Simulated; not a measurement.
Nudged elastic band run: CHF2NSi

The input (input.yaml):

```yaml
crystal:
  periodic: [false, false, false]
  atoms:
    - { symbol: F, position_ang: [1.493049, -1.65322, 0.799374] }
    - { symbol: C, position_ang: [0.542853, -0.833392, 0.353257] }
    - { symbol: "N", position_ang: [-0.667907, -1.120173, 0.002424] }
    - { symbol: Si, position_ang: [-0.285574, 0.635993, -0.190826] }
    - { symbol: F, position_ang: [-0.106752, 1.243614, -1.674111] }
    - { symbol: H, position_ang: [-0.933569, 1.663077, 0.663582] }
basis:
  gaussian: { orbitals: "6-31G*" }
hamiltonian:
  xc: pbe
  dispersion: d4
neb:
  order_check: false
  images: 7
  f_tol: 0.03
  max_iterations: 60
  final_atoms:
    - { symbol: F, position_ang: [0.84549408, -1.66365182, 0.64968218] }
    - { symbol: C, position_ang: [0.52164546, -0.42205346, 0.28026893] }
    - { symbol: "N", position_ang: [-0.54411491, 0.18905051, 0.64246031] }
    - { symbol: Si, position_ang: [0.5960082, 1.27603569, -0.71107581] }
    - { symbol: F, position_ang: [-0.06606232, 0.74629312, -2.12579079] }
    - { symbol: H, position_ang: [-1.31087052, -0.18977504, 1.21815518] }
  initial_path:
    images:
      - { positions_ang: [[1.493049, -1.65322, 0.799374], [0.542853, -0.833392, 0.353257], [-0.667907, -1.120173, 0.002424], [-0.285574, 0.635993, -0.190826], [-0.106752, 1.243614, -1.674111], [-0.933569, 1.663077, 0.663582]] }
      - { positions_ang: [[1.45658509, -1.63715026, 0.7778182], [0.51646192, -0.77900429, 0.35573154], [-0.71411542, -1.00858228, 0.07180136], [-0.16123478, 0.72179003, -0.17958583], [-0.12575067, 1.23290532, -1.6802723], [-0.92984613, 1.40594047, 0.60820702]] }
      - { positions_ang: [[1.42012118, -1.62108052, 0.7562624], [0.49007083, -0.72461659, 0.35820609], [-0.76032383, -0.89699156, 0.14117873], [-0.03689557, 0.80758707, -0.16834567], [-0.14474935, 1.22219665, -1.6864336], [-0.92612326, 1.14880395, 0.55283205]] }
      - { positions_ang: [[1.38365727, -1.60501077, 0.73470661], [0.46367975, -0.67022888, 0.36068063], [-0.80653225, -0.78540084, 0.21055609], [0.08744365, 0.8933841, -0.1571055], [-0.16374802, 1.21148797, -1.69259489], [-0.92240039, 0.89166742, 0.49745707]] }
      - { positions_ang: [[1.34719335, -1.58894103, 0.71315081], [0.43728867, -0.61584118, 0.36315517], [-0.85274067, -0.67381013, 0.27993345], [0.21178287, 0.97918114, -0.14586534], [-0.1827467, 1.2007793, -1.69875619], [-0.91867752, 0.6345309, 0.4420821]] }
      - { positions_ang: [[1.22176854, -1.60761873, 0.69728365], [0.45837786, -0.56739425, 0.34243361], [-0.77558423, -0.45809497, 0.37056517], [0.3078392, 1.05339478, -0.28716795], [-0.1535756, 1.08715775, -1.80551484], [-1.01672577, 0.42845441, 0.63610037]] }
      - { positions_ang: [[1.09634372, -1.62629642, 0.68141649], [0.47946706, -0.51894732, 0.32171205], [-0.69842779, -0.24237981, 0.46119688], [0.40389554, 1.12760842, -0.42847057], [-0.12440451, 0.97353621, -1.91227349], [-1.11477402, 0.22237793, 0.83011864]] }
      - { positions_ang: [[0.9709189, -1.64497412, 0.66554933], [0.50055626, -0.47050039, 0.30099049], [-0.62127135, -0.02666465, 0.5518286], [0.49995187, 1.20182205, -0.56977319], [-0.09523341, 0.85991466, -2.01903214], [-1.21282227, 0.01630145, 1.02413691]] }
      - { positions_ang: [[0.84549408, -1.66365182, 0.64968218], [0.52164546, -0.42205346, 0.28026893], [-0.54411491, 0.18905051, 0.64246031], [0.5960082, 1.27603569, -0.71107581], [-0.06606232, 0.74629312, -2.12579079], [-1.31087052, -0.18977504, 1.21815518]] }
```

Run as:

```bash
$ dft run input.yaml --threads 1 --pin off --max-ram 2048MiB --backend cpu --events-out ev --progress --plain --runs-dir out
```

Output, in part (warnings, iteration lines, the closing report on the highest movable image, with atoms numbered from 0):

```
NEB end point (image 0): max|allowed force component| = 1.883e-2 eV/Å (the criterion of neb.relax_end_points is 1.000e-2)
NEB end point (image 8): max|allowed force component| = 1.227e-2 eV/Å (the criterion of neb.relax_end_points is 1.000e-2)
NEB iter   1: max|band force component| = 2.414e1 eV/Å  barrier→ = 5.4410 eV  barrier← = 5.2758 eV  Δτ_max = 0.1986 Å  (257 SCF iters)
NEB iter   2: max|band force component| = 3.942e0 eV/Å  barrier→ = 1.9977 eV  barrier← = 1.8324 eV  Δτ_max = 0.1953 Å  (250 SCF iters)
NEB iter   3: max|band force component| = 1.763e0 eV/Å  barrier→ = 1.5937 eV  barrier← = 1.4284 eV  Δτ_max = 0.1851 Å  (253 SCF iters)
NEB iter   4: max|band force component| = 7.902e-1 eV/Å  barrier→ = 1.3882 eV  barrier← = 1.2229 eV  Δτ_max = 0.2000 Å  (229 SCF iters)
NEB iter   5: max|band force component| = 9.018e-1 eV/Å  barrier→ = 1.3740 eV  barrier← = 1.2087 eV  Δτ_max = 0.1025 Å  (232 SCF iters)
NEB iter   6: max|band force component| = 6.455e-1 eV/Å  barrier→ = 1.3792 eV  barrier← = 1.2139 eV  Δτ_max = 0.0992 Å  (236 SCF iters)
NEB iter   7: max|band force component| = 4.832e-1 eV/Å  barrier→ = 1.3957 eV  barrier← = 1.2304 eV  CI = image 3  Δτ_max = 0.1006 Å  (216 SCF iters)
NEB iter   8: max|band force component| = 1.035e0 eV/Å  barrier→ = 1.4279 eV  barrier← = 1.2626 eV  CI = image 3  Δτ_max = 0.0498 Å  (220 SCF iters)
NEB iter   9: max|band force component| = 3.248e-1 eV/Å  barrier→ = 1.4249 eV  barrier← = 1.2596 eV  CI = image 3  Δτ_max = 0.0988 Å  (224 SCF iters)
NEB iter  10: max|band force component| = 4.460e-1 eV/Å  barrier→ = 1.4243 eV  barrier← = 1.2590 eV  CI = image 3  Δτ_max = 0.1845 Å  (231 SCF iters)
NEB iter  11: max|band force component| = 1.912e0 eV/Å  barrier→ = 1.4243 eV  barrier← = 1.2590 eV  CI = image 3  Δτ_max = 0.0943 Å  (235 SCF iters)
NEB iter  12: max|band force component| = 6.740e-1 eV/Å  barrier→ = 1.4243 eV  barrier← = 1.2590 eV  CI = image 3  Δτ_max = 0.1898 Å  (204 SCF iters)
NEB iter  13: max|band force component| = 6.116e-1 eV/Å  barrier→ = 1.4243 eV  barrier← = 1.2590 eV  CI = image 3  Δτ_max = 0.1848 Å  (209 SCF iters)
NEB iter  14: max|band force component| = 9.223e-1 eV/Å  barrier→ = 1.4243 eV  barrier← = 1.2590 eV  CI = image 3  Δτ_max = 0.0955 Å  (208 SCF iters)
NEB iter  15: max|band force component| = 5.342e-1 eV/Å  barrier→ = 1.4243 eV  barrier← = 1.2590 eV  CI = image 3  Δτ_max = 0.1929 Å  (202 SCF iters)
NEB iter  16: max|band force component| = 7.962e-1 eV/Å  barrier→ = 1.4243 eV  barrier← = 1.2590 eV  CI = image 3  Δτ_max = 0.0632 Å  (204 SCF iters)
NEB iter  17: max|band force component| = 2.125e-1 eV/Å  barrier→ = 1.4243 eV  barrier← = 1.2590 eV  CI = image 3  Δτ_max = 0.0967 Å  (193 SCF iters)
NEB iter  18: max|band force component| = 2.349e-1 eV/Å  barrier→ = 1.4243 eV  barrier← = 1.2590 eV  CI = image 3  Δτ_max = 0.0479 Å  (195 SCF iters)
NEB iter  19: max|band force component| = 3.636e-1 eV/Å  barrier→ = 1.4243 eV  barrier← = 1.2590 eV  CI = image 3  Δτ_max = 0.0490 Å  (183 SCF iters)
NEB iter  20: max|band force component| = 9.847e-2 eV/Å  barrier→ = 1.4243 eV  barrier← = 1.2590 eV  CI = image 3  Δτ_max = 0.0895 Å  (191 SCF iters)
NEB iter  21: max|band force component| = 3.401e-1 eV/Å  barrier→ = 1.4243 eV  barrier← = 1.2590 eV  CI = image 3  Δτ_max = 0.0445 Å  (189 SCF iters)
NEB iter  22: max|band force component| = 2.608e-1 eV/Å  barrier→ = 1.4243 eV  barrier← = 1.2590 eV  CI = image 3  Δτ_max = 0.0445 Å  (188 SCF iters)
NEB iter  23: max|band force component| = 1.766e-1 eV/Å  barrier→ = 1.4243 eV  barrier← = 1.2590 eV  CI = image 3  Δτ_max = 0.0445 Å  (188 SCF iters)
NEB iter  24: max|band force component| = 1.120e-1 eV/Å  barrier→ = 1.4243 eV  barrier← = 1.2590 eV  CI = image 3  Δτ_max = 0.0890 Å  (189 SCF iters)
NEB iter  25: max|band force component| = 1.306e-1 eV/Å  barrier→ = 1.4243 eV  barrier← = 1.2590 eV  CI = image 3  Δτ_max = 0.0445 Å  (208 SCF iters)
NEB iter  26: max|band force component| = 1.603e-1 eV/Å  barrier→ = 1.4243 eV  barrier← = 1.2590 eV  CI = image 3  Δτ_max = 0.0206 Å  (193 SCF iters)
NEB iter  27: max|band force component| = 1.176e-1 eV/Å  barrier→ = 1.4243 eV  barrier← = 1.2590 eV  CI = image 3  Δτ_max = 0.0223 Å  (190 SCF iters)
NEB iter  28: max|band force component| = 5.052e-2 eV/Å  barrier→ = 1.4243 eV  barrier← = 1.2590 eV  CI = image 3  Δτ_max = 0.0191 Å  (194 SCF iters)
NEB iter  29: max|band force component| = 1.020e-1 eV/Å  barrier→ = 1.4243 eV  barrier← = 1.2590 eV  CI = image 3  Δτ_max = 0.0095 Å  (193 SCF iters)
NEB iter  30: max|band force component| = 9.258e-2 eV/Å  barrier→ = 1.4243 eV  barrier← = 1.2590 eV  CI = image 3  Δτ_max = 0.0052 Å  (193 SCF iters)
NEB iter  31: max|band force component| = 1.706e-2 eV/Å  barrier→ = 1.4243 eV  barrier← = 1.2590 eV  CI = image 3  Δτ_max = 0.0000 Å  (492 SCF iters)
Total energy: -15840.45772317 eV, -582.1260842788 hartree
Atom 0 at     1.371246    -1.586313     0.435269 Å, force     0.000000     0.000000     0.000000 eV/Å
Atom 1 at     0.404638    -0.676823     0.388675 Å, force     0.000000     0.000000    -0.000000 eV/Å
Atom 2 at    -0.828145    -0.794628     0.608214 Å, force     0.000000    -0.000000    -0.000000 eV/Å
Atom 3 at     0.172653     1.121955    -0.165402 Å, force    -0.000000     0.000000     0.000000 eV/Å
Atom 4 at     0.142224     1.142630    -1.798437 Å, force    -0.000000     0.000000     0.000000 eV/Å
Atom 5 at    -1.220517     0.729078     0.485380 Å, force    -0.000000    -0.000000    -0.000000 eV/Å
Dipole moment:     0.183831     0.195649     0.094035 e Å
```

The run converged. The profile has 2 maxima (images 3, 6) with wells between them (image 5): this band takes more than one step, which may be the mechanism or a detour left from its start path. The order of the stationary point at the top wasn't checked. The orbitals stay closed-shell, which can raise the energy where a bond breaks towards radicals; this wasn't checked here.

Final band (atoms are numbered from 1 in the order of the input):

```
image  path coordinate (Å)  energy (kJ/mol)  Si4–H6 (Å)  N3–H6 (Å)
    0                 0.00              0.0        1.48       2.87
    1                 0.54             34.5        1.46       2.52
    2                 1.08             97.9        1.48       2.14
    3                 1.62            137.4        1.59       1.58
    4                 2.14             66.0        2.01       1.09
    5                 2.65             48.8        2.32       1.05
    6                 3.17             67.2        2.76       1.01
    7                 3.69             65.9        2.93       1.00
    8                 4.20             15.9        3.08       1.03
```

Time of the run: 4.8 min on 1 thread of Intel(R) Xeon(R) Platinum 8488C (Sapphire Rapids), on a shared host, peak memory 0.17 GiB.
